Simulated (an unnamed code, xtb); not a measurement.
One start, two levels: Al(Me)2 (intended: SMILES [CH3][Al][CH3]), torsions set: C2-Al1-C6-H7 = -60 deg, C6-Al1-C2-H3 = -60 deg.

```xyz
9

Al     0.2460     0.8826     0.0778
C     -0.5996     0.3358    -1.6744
H     -0.0417    -0.4445    -2.2027
H     -0.6784     1.1824    -2.3668
H     -1.6169    -0.0495    -1.5345
C      0.6120    -0.2906     1.6816
H     -0.2976    -0.7416     2.0968
H      1.0961     0.2479     2.5054
H      1.2800    -1.1224     1.4167
```
Charge 0, spin multiplicity 2.

With GFN2-xTB in xtb the first stationary point (minimum) lies 0.03 kcal/mol below the start; the intended bonds are there; point group C2v.

Problem. What does PBE0/def2-TZVP, unrestricted in the unnamed code give from the same start?

Solution. The same connectivity: the first stationary point (minimum) lies 1.82 kcal/mol below the start; the intended bonds are there; point group C2v.
Distances (Å): Al1–C2 1.971, Al1–C6 1.971, C2–H3 1.096, C2–H4 1.091, C2–H5 1.096, C6–H7 1.096, C6–H8 1.091, C6–H9 1.096; angles (°): C2–Al1–C6 117.8, Al1–C2–H3 109.7, Al1–C2–H4 114.1, Al1–C2–H5 109.6, H3–C2–H4 108.1, H3–C2–H5 107.0, H4–C2–H5 108.1, Al1–C6–H7 109.6, Al1–C6–H8 114.1, Al1–C6–H9 109.6, H7–C6–H8 108.1, H7–C6–H9 107.0, H8–C6–H9 108.1. GFN2-xTB: This xTB method has no spin polarisation; the multiplicity only sets the occupations.
PBE0: <S²> = 0.75. Bonds are judged by distance (1.2 times the sum of covalent radii, 1.32 for bridging hydrogen, 1.5 where pieces are held stiffly; atoms across a flat four-ring of two O, N, S or halogen bridges, and doubly bridged s-block atoms, are not joined).
